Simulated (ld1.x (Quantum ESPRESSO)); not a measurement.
chromium: TM pseudisation with LDA (PZ), scalar-relativistic reference atom.

* Element: Cr
* Generator: ld1.x (Quantum ESPRESSO) 7.5
* Type: norm-conserving Troullier–Martins (Kleinman–Bylander form)
* Functional: LDA (PZ)
* Relativity: scalar-relativistic
* Frozen core: [Ne]
* Valence charge: 14
* Reference configuration: 3s2 3p6 3d5 4s0 4p1
* Partial waves: 3p (bound): rc 0.95 bohr; 3d (bound): rc 2.20 bohr; 3s (bound): rc 1.00 bohr
* Local potential: the s channel
* Core correction: a·sin(br)/r model core, default radius (core density twice the valence density)

Occupied shells without a wave of their own: 4p. They enter only through the test configuration that unscreens the potential, and ld1.x also counts them in the model core charge.

All-electron outer shells of the reference configuration (LDA (PZ), scalar-relativistic, ld1.x):

```tsv
shell	level (eV)	outermost node (bohr)	outermost maximum (bohr)
2s	-666.76	0.09	0.24
2p	-561.60	–	0.20
3s	-74.96	0.36	0.78
3p	-46.76	0.33	0.80
4s	-5.16	1.12	2.68
3d	-4.49	–	0.84
4p	-1.85	1.24	3.70
```

Results:

```json
{"Cutoffs needed": "140 Ry and 230 Ry (the cutoffs (Ry, on a coarse ladder) from which the occupation-weighted sum of valence levels, in a spherical-Bessel basis at the reference potential, stays within 10 and 1 mRy of its value at 400 Ry)", "Ghost test": "no extra level below or beside the all-electron valence levels (p, d, s, f tested) (spherical-Bessel basis up to 400 Ry, 20 bohr box)", "Largest excitation error": "+778 meV (all-electron minus pseudo) for 3s2 3p6 3d2 4s0 4p0, out of 7 test configurations"}
```

ld1.x takes every shell without a wave as core, so the model core holds the 4p electrons as well and exchange and correlation see them twice. This cancels in the reference configuration, but the file is broken for other ones, and its errors say nothing about a proper core correction.

Generation and tests took about 1.9 s on one core of a shared server CPU.
